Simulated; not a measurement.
`[CH2][N](C)[InH][Cl]` radical. The species carries charge 0 and has multiplicity 2. In takes the def2 core potential.

Cartesian coordinates in Å:
```
C 0.925 1.047 0.011
N -0.015 0.211 -0.080
C -0.592 -0.099 -1.367
In -0.913 -0.875 1.845
Cl 0.836 0.011 3.249
H 1.323 1.557 -0.870
H 1.347 1.255 0.993
H -1.659 0.139 -1.349
H -0.112 0.453 -2.181
H -0.499 -1.172 -1.548
H -0.642 -2.528 1.295
```

Problem. What are the harmonic wavenumbers in cm⁻¹ at PBE0-D4/def2-TZVP (finite differences of forces, unscaled)? (Estimate.)

Solution. The calculation gave: 44, 110, 152, 159, 198, 237, 307, 390, 445, 508, 705, 992, 1107, 1122, 1147, 1269, 1435, 1468, 1470, 1499, 1605, 1758, 3037, 3066, 3122, 3128, 3191.

Problem. Is this a minimum?

Solution. Yes, all 27 modes are real.

Problem. Give the ideal-gas thermochemistry at 298.15 K and 1 bar (rigid rotor, harmonic oscillator; point group C1, symmetry number 1).

Solution. Zero-point energy 201.4 kJ/mol; H(298) − E = 225.4 kJ/mol; entropy 392.8 J/(mol·K), of which translation 174.6, rotation 120.2, vibration 92.3, electronic 5.8; G(298) − E = 108.3 kJ/mol. Modes under 100 cm⁻¹ are hindered rotations or soft bends, so the harmonic entropy is rough.

Wall times of runs on this molecule (11 atoms): PBE0-D4/def2-TZVP vibrational analysis, 79 s; PBE0-D4/def2-TZVP relaxation, 3.3 min. They ran on one NVIDIA H100 GPU, with 2 threads of AMD EPYC 7R13. The hosts and some GPUs were shared, so the times are rough. The program was a development build.
